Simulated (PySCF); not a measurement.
Someone meant to run CAMB3LYP/STO-3G run with PySCF on C$_{3}$H$_{9}$GeO$_{3}$, charge +1, singlet, geometry from GFN2-xTB (a state made from the parent by changing its charge).

Here is a job for PySCF.
```python
from pyscf import gto, scf, dft

mol = gto.M(
    atom='''
C    -0.74388521    2.76160370   -0.20125238
O     0.18274321    1.68290971    0.02205866
Ge    0.00490598   -0.00113897   -0.02863769
O     1.33734252   -0.99923524    0.28603754
C     2.73782390   -0.71705205    0.46241149
O    -1.53890434   -0.68031289   -0.18747387
C    -1.99486764   -2.04348597   -0.26459249
H    -0.82514735    2.97071131   -1.26747965
H    -0.29912505    3.61493199    0.31346110
H     2.90681703    0.18938977    1.04354105
H     3.12300314   -1.57872069    1.01017635
H     3.23004283   -0.64146503   -0.50668615
H    -3.04095694   -2.00004349    0.04310337
H    -1.92272908   -2.40415330   -1.29019322
H    -1.44475711   -2.70250376    0.40698270
''',
    basis='sto-3g',
    charge=1,
    spin=0,
    verbose=3,
)

mf = dft.RKS(mol)
mf.xc = 'camb3lyp'
mf.kernel()
```

The log (banner, timings and long lists left out):

```
Traceback (most recent call last):
  File "input.py", line 3, in <module>
  File "site-packages/pyscf/gto/mole.py", line 119, in M
  File "site-packages/pyscf/gto/mole.py", line 2604, in build
  File "site-packages/pyscf/gto/mole.py", line 2392, in nelec
RuntimeError: Electron number 81 and spin 0 are not consistent
Note mol.spin = 2S = Nalpha - Nbeta, not 2S+1
```

Problem. Diagnose this run.

Solution. The line of atom 9 (H) was lost. The run stops with an error: `RuntimeError: Electron number 81 and spin 0 are not consistent`. Mend: put the missing hydrogen line back.
```diff
     atom='''
-C    -0.74388521    2.76160370   -0.20125238
-O     0.18274321    1.68290971    0.02205866
-Ge    0.00490598   -0.00113897   -0.02863769
-O     1.33734252   -0.99923524    0.28603754
-C     2.73782390   -0.71705205    0.46241149
-O    -1.53890434   -0.68031289   -0.18747387
-C    -1.99486764   -2.04348597   -0.26459249
-H    -0.82514735    2.97071131   -1.26747965
-H    -0.29912505    3.61493199    0.31346110
-H     2.90681703    0.18938977    1.04354105
-H     3.12300314   -1.57872069    1.01017635
-H     3.23004283   -0.64146503   -0.50668615
-H    -3.04095694   -2.00004349    0.04310337
-H    -1.92272908   -2.40415330   -1.29019322
-H    -1.44475711   -2.70250376    0.40698270
+C    -0.743885    2.761604   -0.201252
+O     0.182743    1.682910    0.022059
+Ge    0.004906   -0.001139   -0.028638
+O     1.337343   -0.999235    0.286038
+C     2.737824   -0.717052    0.462411
+O    -1.538904   -0.680313   -0.187474
+C    -1.994868   -2.043486   -0.264592
+H    -0.825147    2.970711   -1.267480
+H    -1.728016    2.555014    0.219122
+H    -0.299125    3.614932    0.313461
+H     2.906817    0.189390    1.043541
+H     3.123003   -1.578721    1.010176
+H     3.230043   -0.641465   -0.506686
+H    -3.040957   -2.000043    0.043103
+H    -1.922729   -2.404153   -1.290193
+H    -1.444757   -2.702504    0.406983
 ''',
```
The mended run converges to -2393.61880 Eh.
